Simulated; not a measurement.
CH₆AlFSi (`F[SiH2][CH2][AlH2]`). Charge 0, multiplicity 1.

| atom | x (Å) | y (Å) | z (Å) |
| --- | --- | --- | --- |
| F1 | -2.7635 | 0.3767 | -0.2413 |
| Si2 | -1.3705 | -0.4182 | -0.1968 |
| C3 | 0.0417 | 0.7253 | 0.0991 |
| Al4 | 1.8213 | -0.0774 | 0.1781 |
| H5 | -1.4835 | -1.4219 | 0.8927 |
| H6 | -1.2320 | -1.1143 | -1.5021 |
| H7 | 0.0437 | 1.4713 | -0.7051 |
| H8 | -0.1380 | 1.2389 | 1.0517 |
| H9 | 2.6894 | -0.1938 | -1.1439 |
| H10 | 2.3915 | -0.5867 | 1.5675 |

Q: What are the harmonic wavenumbers in cm⁻¹ at PBE0-D4/def2-TZVP (finite differences of forces, unscaled)? (Estimate.)

A: Computed: 55, 67, 120, 248, 419, 495, 544, 639, 707, 767, 789, 795, 864, 888, 964, 973, 987, 1373, 1925, 1932, 2225, 2225, 3037, 3103.

Q: Is this a minimum?

A: Yes, all 24 modes are real.

Q: Give the ideal-gas thermochemistry at 298.15 K and 1 bar (rigid rotor, harmonic oscillator; point group Cs, symmetry number 1).

A: Zero-point energy 156.4 kJ/mol; H(298) − E = 177.5 kJ/mol; entropy 350.2 J/(mol·K), of which translation 165.3, rotation 110.2, vibration 74.7; G(298) − E = 73.1 kJ/mol. Modes under 100 cm⁻¹ are hindered rotations or soft bends, so the harmonic entropy is rough.

Q: Rotational constants (cm⁻¹)?

A: 0.5624, 0.05638, 0.054.

Wall-clock times of runs on this molecule (10 atoms): PBE0-D4/def2-TZVP relaxation, 46 s; PBE0-D4/def2-TZVP vibrational analysis, 2.9 min. They ran on 2 threads of Arm Neoverse V1. The hosts were shared, so the times are rough. The program was a development build.
